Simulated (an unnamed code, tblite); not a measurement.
Spin states of MoO naphthalocyanine (C₄₈H₂₄MoN₈O), formally d², each relaxed with r2SCAN-D4/def2-SVP in the unnamed code. Electronic energies in the gas phase.

In the def2 sets Mo takes a core potential; there is no spin–orbit coupling. The xTB rows come from tblite. Single mean-field runs in def2-TZVP are fitted with def2-universal-jkfit. HOMO above LUMO, or a gap near zero within one spin, warns that the state may not be the lowest or that an electron is smeared out.

Singlet geometry:

```xyz
82

C     3.938    3.130   -7.496
C     3.078    2.238   -8.185
C     2.144    1.495   -7.492
C     2.020    1.606   -6.078
C     1.063    0.845   -5.358
C     0.989    1.004   -3.988
C     1.849    1.906   -3.295
C     2.798    2.653   -3.964
C     2.897    2.519   -5.374
C     3.847    3.266   -6.125
C     1.519    1.793   -1.882
N     2.224    2.374   -0.928
C     2.040    2.189    0.369
N     1.027    1.472    0.973
C     1.226    1.452    2.339
N     0.496    0.820    3.243
C    -0.495   -0.011    2.968
N    -0.978   -0.380    1.721
C    -1.893   -1.405    1.877
N    -2.569   -2.019    0.927
C    -2.381   -1.792   -0.366
N    -1.480   -0.926   -0.958
C    -1.565   -1.060   -2.333
N    -0.828   -0.464   -3.260
C     0.129    0.399   -2.984
N     0.459    0.909   -1.742
C    -2.601   -2.026   -2.649
C    -3.073   -2.515   -3.853
C    -4.103   -3.489   -3.831
C    -4.645   -4.024   -5.034
C    -5.647   -4.972   -5.005
C    -6.161   -5.433   -3.766
C    -5.663   -4.939   -2.578
C    -4.629   -3.961   -2.564
C    -4.112   -3.449   -1.348
C    -3.117   -2.490   -1.404
C    -2.045   -1.692    3.294
C    -2.829   -2.605    3.972
C    -2.767   -2.632    5.389
C    -3.555   -3.541    6.150
C    -3.488   -3.561    7.528
C    -2.626   -2.671    8.216
C    -1.846   -1.774    7.514
C    -1.886   -1.721    6.093
C    -1.088   -0.801    5.363
C    -1.181   -0.793    3.985
C     2.417    2.223    2.647
C     3.039    2.530    3.843
C     4.209    3.330    3.814
C     4.897    3.683    5.010
C     6.036    4.461    4.974
C     6.547    4.926    3.735
C     5.910    4.605    2.554
C     4.732    3.805    2.548
C     4.073    3.469    1.338
C     2.932    2.690    1.399
H     4.674    3.714   -8.057
H     3.160    2.138   -9.272
H     1.480    0.806   -8.022
H     0.399    0.149   -5.878
H     3.459    3.336   -3.422
H     4.509    3.955   -5.591
H    -2.665   -2.157   -4.802
H    -4.248   -3.666   -5.989
H    -6.051   -5.371   -5.940
H    -6.956   -6.184   -3.756
H    -6.058   -5.293   -1.621
H    -4.495   -3.802   -0.386
H    -3.486   -3.291    3.430
H    -4.220   -4.227    5.616
H    -4.101   -4.268    8.096
H    -2.582   -2.696    9.309
H    -1.180   -1.085    8.043
H    -0.417   -0.111    5.884
H     2.637    2.165    4.793
H     4.500    3.324    5.965
H     6.550    4.723    5.904
H     7.451    5.543    3.720
H     6.302    4.963    1.597
H     4.460    3.822    0.377
Mo   -0.682    0.784    0.007
O    -1.725    2.085    0.054
```

Triplet geometry:

```xyz
82

C    -4.370   -6.178   -4.912
C    -5.132   -6.410   -3.738
C    -4.926   -5.637   -2.614
C    -3.952   -4.600   -2.603
C    -3.733   -3.803   -1.452
C    -2.778   -2.805   -1.510
C    -2.009   -2.570   -2.689
C    -2.195   -3.337   -3.827
C    -3.173   -4.362   -3.804
C    -3.417   -5.182   -4.942
C    -1.112   -1.477   -2.396
N    -0.211   -1.004   -3.228
C     0.670   -0.067   -2.949
N     0.797    0.642   -1.737
C     1.895    1.484   -1.824
N     2.398    2.259   -0.879
C     1.938    2.288    0.359
N     0.843    1.611    0.876
C     0.771    1.856    2.263
N    -0.089    1.337    3.111
C    -1.012    0.447    2.815
N    -1.295   -0.088    1.542
C    -2.288   -1.047    1.670
N    -2.783   -1.833    0.728
C    -2.329   -1.856   -0.512
N    -1.352   -1.048   -1.074
C    -2.700   -1.107    3.057
C    -3.652   -1.884    3.691
C    -3.829   -1.733    5.088
C    -4.797   -2.495    5.801
C    -4.963   -2.343    7.162
C    -4.165   -1.414    7.879
C    -3.217   -0.656    7.224
C    -3.013   -0.783    5.821
C    -2.040   -0.008    5.142
C    -1.894   -0.173    3.774
C     1.837    2.761    2.621
C     2.205    3.328    3.830
C     3.324    4.197    3.862
C     3.748    4.818    5.071
C     4.840    5.661    5.094
C     5.567    5.929    3.906
C     5.188    5.347    2.714
C     4.067    4.472    2.647
C     3.670    3.872    1.426
C     2.567    3.039    1.427
C     2.473    1.358   -3.146
C     3.563    1.982   -3.725
C     3.911    1.640   -5.055
C     5.017    2.249   -5.713
C     5.351    1.910   -7.007
C     4.589    0.941   -7.710
C     3.510    0.329   -7.108
C     3.132    0.649   -5.773
C     2.026    0.022   -5.147
C     1.707    0.380   -3.848
H    -4.541   -6.798   -5.798
H    -5.885   -7.203   -3.728
H    -5.512   -5.810   -1.706
H    -4.309   -3.972   -0.537
H    -1.601   -3.156   -4.727
H    -2.828   -5.004   -5.848
H    -4.256   -2.599    3.125
H    -5.410   -3.210    5.243
H    -5.711   -2.937    7.693
H    -4.305   -1.301    8.958
H    -2.601    0.061    7.777
H    -1.418    0.706    5.689
H     1.643    3.112    4.743
H     3.187    4.612    5.987
H     5.149    6.128    6.034
H     6.431    6.598    3.939
H     5.746    5.550    1.795
H     4.222    4.067    0.502
H     4.142    2.724   -3.169
H     5.601    2.996   -5.166
H     6.205    2.387   -7.497
H     4.863    0.680   -8.737
H     2.922   -0.419   -7.651
H     1.438   -0.729   -5.682
Mo   -0.632    0.702   -0.248
O    -1.716    1.906   -0.669
```

Run but left out: HF/STO-3G (singlet: restricted singlet, unstable in another Hartree–Fock run and untested here); HF/def2-SVP, MP2/def2-SVP (singlet: restricted singlet, unstable towards broken spin symmetry).

Only these spin states were relaxed.

Q: Estimate which spin state lies lowest at each of these levels, and by how much: GFN1-xTB; GFN2-xTB; PBE-D4/def2-TZVP; r2SCAN-D4/def2-TZVP; r2SCANh-D4/def2-TZVP; PBE0-D4/def2-TZVP.

A: 
| level | triplet − singlet (kJ/mol) | lowest of these | remarks |
| --- | --- | --- | --- |
| GFN1-xTB | 13.8 | singlet | – |
| GFN2-xTB | 12.7 | singlet | – |
| PBE-D4/def2-TZVP | 25.5 | singlet | gap within one spin near zero (triplet), restricted SCF unstable in HF (singlet) |
| r2SCAN-D4/def2-TZVP | 14.9 | singlet | restricted SCF unstable in HF (singlet) |
| r2SCANh-D4/def2-TZVP | 19.4 | singlet | restricted SCF unstable in HF (singlet) |
| PBE0-D4/def2-TZVP | 38.8 | singlet | restricted SCF unstable in HF (singlet) |

Change of the triplet − singlet gap on mixing in exact exchange, in kJ/mol: PBE to PBE0 (25 % exact exchange) 13.3; r2SCAN to r2SCANh (10 % exact exchange) 4.5. The xTB methods have no spin-polarisation term.

| state | donor atoms | mean metal–ligand distance (Å) | range (Å) |
| --- | --- | --- | --- |
| singlet | 5 | 2.010 | 1.67–2.12 |
| triplet | 5 | 1.987 | 1.67–2.07 |

⟨S²⟩ at PBE0-D4/def2-TZVP: singlet 0.00 (pure 0.00), triplet 2.07 (pure 2.00).

Wall times with 82 atoms in the input: PBE-D4/def2-TZVP single point in the unnamed code (2 runs), 24 to 29 s each on one NVIDIA H100 GPU, with 11 threads; r2SCAN-D4/def2-TZVP single point in the unnamed code (2 runs), 22 to 31 s each on one NVIDIA H100 GPU, with 11 threads; PBE0-D4/def2-TZVP single point in the unnamed code (2 runs), 33 to 60 s each on one NVIDIA H100 GPU, with 11 threads; r2SCANh-D4/def2-TZVP single point in the unnamed code (2 runs), 26 to 68 s each on one NVIDIA H100 GPU, with 11 threads; r2SCAN-D4/def2-SVP relaxation in the unnamed code (2 runs), 62 to 85 s each on one NVIDIA H100 GPU, with 11 threads. They ran on 11 threads of AMD EPYC 7R13, plus one NVIDIA H100 GPU. The times give a sense of scale, and aren't a controlled comparison. The hosts were shared, so the times are rough. The unnamed code was a development build.
